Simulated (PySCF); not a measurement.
Several orderings of computed values.

Species are written as SMILES; each is one conformer at its optimised geometry, gas phase, non-relativistic unless stated. Electronic properties by PySCF.

The conformers computed, where there is a choice (atom-mapped SMILES and torsion angles):
- `[CH3:1][S:2][CH2:3][P@@H:4](=[O:5])[CH2:6][CH:7]([CH3:8])[CH3:9]`: C1–S2–C3–P4 -76°, S2–C3–P4–O5 71°, C3–P4–C6–C7 -169°, P4–C6–C7–C8 176°
- `[CH3:1][O:2][Si@H:3]1[CH2:4][C:5]([CH2:6][OH:7])=[C:8]1[F:9]`: C1–O2–Si3–C4 -174°, C4–C5–C6–O7 -158°, H–O7–C6–C5 -42°
- `[CH:1]#[C:2][CH2:3][P@@:4](=[O:5])([OH:6])[C:7]([CH3:8])([CH3:9])[CH3:10]`: C2–C3–P4–O5 -164°, C3–P4–C7–C8 -178°, H–O6–P4–C3 -118°
- `[CH3:1]/[C:2](=[CH:3]/[CH:4]=[O:5])[O:6][SiH2:7][CH2:8][F:9]`: C2–C3–C4–O5 180°, C1–C2–O6–Si7 -3°, C2–O6–Si7–C8 178°, O6–Si7–C8–F9 179°
- `[CH3:1][c:2]1[cH:3][cH:4][cH:5][c:6]([CH:7]2[CH2:8][CH2:9]2)[p:10]1`: C5–C6–C7–C8 -145°
- `[CH2:1]=[CH:2][C@@H:3]1[CH2:4][P@@:5]1(=[O:6])[CH2:7][CH2:8][O:9][CH3:10]`: C1–C2–C3–C4 31°, C4–P5–C7–C8 -103°, P5–C7–C8–O9 39°, C7–C8–O9–C10 -163°
- `[CH:1]#[C:2][P@@:3](=[O:4])([OH:5])[CH2:6][C:7]([CH3:8])([CH3:9])[CH3:10]`: C2–P3–C6–C7 164°, P3–C6–C7–C8 -72°, H–O5–P3–C2 -110°
- `[CH3:1][C:2](=[O:3])[CH2:4][P:5]([CH3:6])[SiH:7]([CH3:8])[CH3:9]`: C1–C2–C4–P5 -75°, C2–C4–P5–C6 -166°, C4–P5–Si7–C8 89°
- `[CH3:1][CH2:2][PH+:3]([CH2:4][CH3:5])[CH:6]([CH3:7])[CH3:8]`: C1–C2–P3–C4 66°, C2–P3–C4–C5 -176°, C2–P3–C6–C7 -58°

The conformers of `O=P1(C2CC2)CCOCC1` and `COC1=C(C)C[P@](C)(=O)C1` aren't listed.

Question: Rank by dipole moment, highest first (PBE0/pcSseg-1 at GFN2-xTB geometries).
A. `Cc1cccc(C2CC2)p1`
B. `C=C[C@H]1[P@](=O)(CCOC)C1`
C. `CO[Si@H]1CC(CO)=C1F`
D. `O=[P@](C(C)(C)C)(CC#C)O`
E. `C/C(=C/C=O)O[SiH2]CF`
F. `C#C[P@@](=O)(O)CC(C)(C)C`
G. `CSC[P@@H](=O)CC(C)C`

Answer: E (4.29 D), B (4.07 D), C (3.32 D), G (2.84 D), F (2.44 D), D (2.16 D), A (1.17 D).

Question: Rank by HOMO–LUMO gap, highest first (PBE0/pcSseg-1 at GFN2-xTB geometries).
A. `CC(=O)CP(C)[SiH](C)C`
B. `O=P1(C2CC2)CCOCC1`
C. `COC1=C(C)C[P@](C)(=O)C1`
D. `CC[PH+](CC)C(C)C`
E. `CSC[P@@H](=O)CC(C)C`
F. `C#C[P@@](=O)(O)CC(C)(C)C`

Answer: D (9.90 eV), B (8.47 eV), F (7.92 eV), E (7.12 eV), C (6.95 eV), A (6.01 eV).

Q: Give the two extremes of that set in kcal/mol.

A: `CC(=O)CP(C)[SiH](C)C`: 139 kcal/mol; `CC[PH+](CC)C(C)C`: 228 kcal/mol.

Question: Rank by smallest rotational constant, lowest first (GFN2-xTB).
A. `c1cc(C2CC2)pc(c1)C`
B. `C/C(=C/C=O)O[SiH2]CF`
C. `CC(=O)CP(C)[SiH](C)C`
D. `C#CC[P@@](=O)(O)C(C)(C)C`
E. `CC[PH+](CC)C(C)C`

Answer: B (0.491 GHz), A (0.651 GHz), C (0.754 GHz), D (0.833 GHz), E (0.904 GHz).

Q: By how much do the two ends of that ranking differ?

A: By 0.413 GHz, between `CC[PH+](CC)C(C)C` and `C/C(=C/C=O)O[SiH2]CF`.

Question: Rank by HOMO energy, highest first (PBE0/pcSseg-1 at GFN2-xTB geometries).
A. `C#C[P@@](=O)(O)CC(C)(C)C`
B. `COC1=C(C)C[P@](C)(=O)C1`
C. `C/C(=C/C=O)O[SiH2]CF`
D. `C([PH+](CC)CC)(C)C`
E. `CSC[P@@H](=O)CC(C)C`
F. `CO[Si@H]1CC(CO)=C1F`

Answer: B (-6.27 eV), E (-6.39 eV), C (-7.05 eV), F (-7.15 eV), A (-8.13 eV), D (-13.48 eV).

Q: By how much do the two ends of that ranking differ?

A: By 7.21 eV, between `COC1=C(C)C[P@](C)(=O)C1` and `CC[PH+](CC)C(C)C`.

Time and hardware: 11 timed runs behind this (PBE0/pcSseg-1 NMR shielding; inputs of 18 to 26 atoms) took 38 s to 3.6 min of wall time each (median 64 s), on one thread of various Arm Neoverse and Intel Xeon processors (where recorded). Some hosts were shared, so the times are rough.
